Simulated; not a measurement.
Reactions of BClH₂OSi, SMILES `ClB1O[SiH2]1`.

Calculated with an electronic-structure code (gas phase, PBE0-D4/def2-TZVP geometries, no zero-point term in ΔE). CCSD(T)/CBS is the MP2 limit (def2-TZVPP, def2-QZVPP) plus CCSD(T) − MP2 in def2-TZVPP, frozen cores. This one scheme is used for every species, atoms too. Functionals use def2-TZVPP. No spin–orbit coupling; open shells (•) take unrestricted orbitals. Spin–orbit coupling would lower the free atoms: a little for B, Cl, O, Si. def2 core potentials past Kr. For Ge, Sn outer-core shells are correlated without core-valence functions, so the limit isn't a true one: a few kJ/mol of doubt a bond, and 10 to 20 or more in all where bonds break to atoms. Scalar relativity is left out up to krypton. One conformer a species, not always the lowest.

```csv
reaction,CCSD(T)/CBS(def2) (kJ/mol)
`ClB1O[SiH2]1` + NH₃ → `NB1O[SiH2]1` + HCl,-22
`ClB1O[SiH2]1` + GeH₄ → `[GeH3][B]1O[SiH2]1` + HCl,77
`ClB1O[SiH2]1` + H₂ → `B1O[SiH2]1` + HCl,64
`ClB1O[SiH2]1` + H–F → `FB1O[SiH2]1` + HCl,-43
`ClB1O[SiH2]1` + CH₄ → `CB1O[SiH2]1` + HCl,?
`ClB1O[SiH2]1` + `C#[C][SnH2][CH3]` → `B1O[SiH2]1` + `C#[C][SnH]([CH3])[Cl]`,-18
`ClB1O[SiH2]1` → B• + Cl• + 2 H• + O• + Si•,2156
`ClB1O[SiH2]1` + H₂O → `OB1O[SiH2]1` + HCl,?
```

Task: Fill in the missing values. (An estimate is asked.)

Result: the program gave: `ClB1O[SiH2]1` + CH₄ → `CB1O[SiH2]1` + HCl: +74.2 kJ/mol; `ClB1O[SiH2]1` + H₂O → `OB1O[SiH2]1` + HCl: -34.8 kJ/mol.

Largest T1 diagnostic: 0.017, for `B1O[SiH2]1`.

Wall-clock times of runs on species here (2 to 10 atoms): PBE0-D4/def2-TZVPP single point (16 runs), 0.05 to 3.1 s each; PBE0-D4/def2-TZVP relaxation (16 runs), 0.15 to 32 s each; MP2/def2-QZVPP single point (9 runs), 5.5 to 18 s each; PBE0-D4/def2-TZVP vibrational analysis (15 runs), 0.15 s to 2.5 min each. They ran on 2 to 4 threads of various AMD EPYC and Arm Neoverse processors (where recorded). Some hosts were shared with other jobs. The program was a development build.
